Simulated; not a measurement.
Reactions of `CBO[SiH2]C`.

Computed with an electronic-structure code on PBE0-D4/def2-TZVP structures; ΔE is electronic, products minus reactants. CCSD(T)/CBS adds triple-zeta CCSD(T) − MP2 to the extrapolated MP2 energy (def2 sets, frozen cores). This one scheme is used for every species. def2 core potentials past Kr. For Ge, In outer-core shells are correlated without core-valence functions, which leaves a few kJ/mol of doubt a bond. Scalar relativity is left out up to krypton. Each species was taken in one conformer, which may not be the lowest.

Problem. Order these by ΔE at CCSD(T)/CBS, lowest first. (Estimate.)
A. `CBO[SiH2]C` + `[CH3][In]([NH2])[O][SiH3]` → `C[SiH2]OB[SiH3]` + `C[O][In]([CH3])[NH2]`
B. `CBO[SiH2]C` + H–F → `CBO[SiH2]F` + CH₄
C. `CBO[SiH2]C` + `[CH3][GeH2][F]` → `C[SiH2][GeH2][F]` + `CBOC`
D. `CBO[SiH2]C` + `BNC` → `BN(C)[SiH2]C` + `CBO`
E. `CBO[SiH2]C` + `BS` → `BSBC` + `C[SiH2]O`
F. `CBO[SiH2]C` + NH₃ → `CBN` + `C[SiH2]O`
G. `CBO[SiH2]C` → `CBOC` + `[SiH2]`

Solution. B (-148.9 kJ/mol), F (+6.7 kJ/mol), D (+49.3 kJ/mol), E (+74.3 kJ/mol), C (+169.9 kJ/mol), A (+250.9 kJ/mol), G (+418.8 kJ/mol).

Largest T1 diagnostic: 0.015, for `BS`.

Wall-clock times of runs on species here: PBE0-D4/def2-TZVP vibrational analysis (18 runs), 0.9 s to 3.5 min each. They ran on 2 to 4 threads of various AMD EPYC, Arm Neoverse and Intel Xeon processors (where recorded), plus one NVIDIA H100 GPU for 2 of the runs. Some shared hosts and GPUs; development build.
